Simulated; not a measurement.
Results of a calculation; reference values are marked as such.
Task: The mean radii <r> (bohr) of the occupied orbitals of an atom or ion are listed with their occupations. Code: a radial shooting solver on a logarithmic mesh with Libxc functionals. Model: non-relativistic Kohn-Sham, LB94 model potential, spin-polarised, spherical densities, point nucleus.

orbital  occ.      <r>
1s down     1  0.01698
1s up       1  0.01698
2s up       1  0.07115
2s down     1  0.07114
2p up       3  0.06000
2p down     3  0.06000
3s up       1   0.1775
3s down     1   0.1775
3p up       3   0.1684
3p down     3   0.1685
3d up       5   0.1461
3d down     5   0.1461
4s up       1   0.3813
4s down     1   0.3816
4p up       3   0.3812
4p down     3   0.3815
4d up       5   0.3784
4d down     5   0.3788
4f up       7   0.3670
4f down     7   0.3673
5s up       1   0.7697
5s down     1   0.7668
5p up       3   0.7968
5p down     3   0.7937
5d up       4   0.8600

Name the element and its charge. Open shells, if any, are filled with parallel spins first.

Result: Z = 89, actinium, charge +17: Ac17+ in [Xe] 4f14 5d4. The 1s radius gives Z: for a bare nucleus <r> = 1.5/Z, 0.01685 bohr for Z = 89, and screening makes it slightly larger (0.01698 here). The occupations add up to 72, and the charge is Z minus that.

Timing: the calculation behind this needed 0.23 s of wall time on one thread (processor not recorded).
